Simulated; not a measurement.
A structure relaxed at B3LYP-D4/def2-SVP, charge 0, singlet:

```xyz
12

In   -0.0302    0.8117    1.9022
H    -0.1463   -0.3642    3.1579
H     0.0628    2.5333    1.9255
N     0.0073    0.0063    0.0163
C     0.0911    0.8011   -1.1875
C    -0.0673   -1.4127   -0.2458
H     0.9808    0.5375   -1.7989
H     0.1589    1.8751   -0.9525
H    -0.7935    0.6594   -1.8451
H    -0.1182   -1.9893    0.6915
H    -0.9607   -1.6804   -0.8501
H     0.8153   -1.7779   -0.8135
```

Give its formula, name or SMILES and point group.

InH2(NMe2) (C₂H₈InN). Point group C2v (tolerance 0.1 Å).

Summarise the bond lengths by kind (pairs closer than 1.2 times the sum of covalent radii, bridged metal pairs left out).

2 × C–N 1.44 Å; 1 × In–N 2.05 Å; 6 × C–H 1.10 to 1.11 Å; 2 × H–In 1.72 Å.

In the def2 sets In takes a core potential; there is no spin–orbit coupling.

Time and hardware: the B3LYP-D4/def2-SVP relaxation behind this (12 atoms in its input) took 13 s of wall time on 4 threads of Arm Neoverse V2. The host was shared, so the time is rough. The program was a development build.
